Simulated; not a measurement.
Results of a calculation; reference values are marked as such.
All-electron atom: Es LXXXI in [Ar] 3d1. Code: a radial shooting solver on a logarithmic mesh with Libxc functionals. Model: scalar-relativistic Kohn-Sham, LDA (Slater exchange, VWN5 correlation), spin-polarised, spherical densities, finite nucleus; open shells are filled with parallel spins first (spin-orbit coupling, left out, can overturn this in heavy ions); Fermi nuclear charge, rms radius 5.85 fm (estimated from 0.836 A^(1/3) + 0.57 fm).

Radial electron density D(r) = 4 pi r^2 rho(r):

| r (bohr) | D(r) (e/bohr) | spin D(r) |
|---|---|---|
| 0.00165 | 57.23 | -0.000618 |
| 0.001831 | 63.75 | -0.000682 |
| 0.002048 | 71.27 | -0.000755 |
| 0.002272 | 78.66 | -0.000824 |
| 0.002521 | 86.39 | -0.000893 |
| 0.00282 | 94.96 | -0.000966 |
| 0.003129 | 103.0 | -0.00103 |
| 0.003472 | 111.0 | -0.00109 |
| 0.003883 | 119.3 | -0.00114 |
| 0.004309 | 126.5 | -0.00117 |
| 0.004781 | 132.9 | -0.00117 |
| 0.005348 | 138.7 | -0.00114 |
| 0.005934 | 142.7 | -0.00105 |
| 0.006584 | 145.2 | -0.000874 |
| 0.007364 | 146.1 | -0.000528 |
| 0.008171 | 145.3 | 0.0000364 |
| 0.009067 | 142.9 | 0.000993 |
| 0.01014 | 139.1 | 0.00277 |
| 0.01125 | 134.8 | 0.00558 |
| 0.01249 | 130.6 | 0.0103 |
| 0.01397 | 127.1 | 0.0188 |
| 0.0155 | 125.7 | 0.0319 |
| 0.01733 | 127.2 | 0.0553 |
| 0.01923 | 131.8 | 0.0904 |
| 0.02134 | 139.6 | 0.145 |
| 0.02387 | 150.9 | 0.238 |
| 0.02649 | 162.6 | 0.370 |
| 0.02939 | 173.5 | 0.563 |
| 0.03287 | 181.7 | 0.867 |
| 0.03648 | 183.5 | 1.26 |
| 0.04047 | 178.4 | 1.80 |
| 0.04527 | 164.6 | 2.56 |
| 0.05023 | 145.7 | 3.45 |
| 0.05574 | 123.9 | 4.50 |
| 0.06234 | 101.9 | 5.76 |
| 0.06917 | 86.76 | 6.97 |
| 0.07676 | 79.20 | 8.08 |
| 0.08585 | 79.40 | 8.99 |
| 0.09526 | 84.45 | 9.40 |
| 0.1057 | 89.68 | 9.27 |
| 0.1182 | 90.48 | 8.50 |
| 0.1312 | 84.03 | 7.28 |
| 0.1467 | 69.63 | 5.63 |
| 0.1628 | 52.28 | 4.04 |
| 0.1807 | 34.90 | 2.63 |
| 0.2021 | 19.59 | 1.47 |
| 0.2242 | 9.926 | 0.750 |
| 0.2488 | 4.327 | 0.335 |
| 0.2783 | 1.472 | 0.119 |
| 0.3088 | 0.4482 | 0.0382 |
| 0.3426 | 0.1119 | 0.0102 |
| 0.3832 | 0.01964 | 0.00195 |
| 0.4252 | 0.003037 | 0.000330 |

D(r) has 3 maxima, at r = 0.00736, 0.0356, 0.114 bohr, and minima at 0.0156, 0.0805 bohr, inside which lie 1.84, 10.50 electrons.

Cost: the run behind this took 0.13 s (wall time) on one thread (processor not recorded).
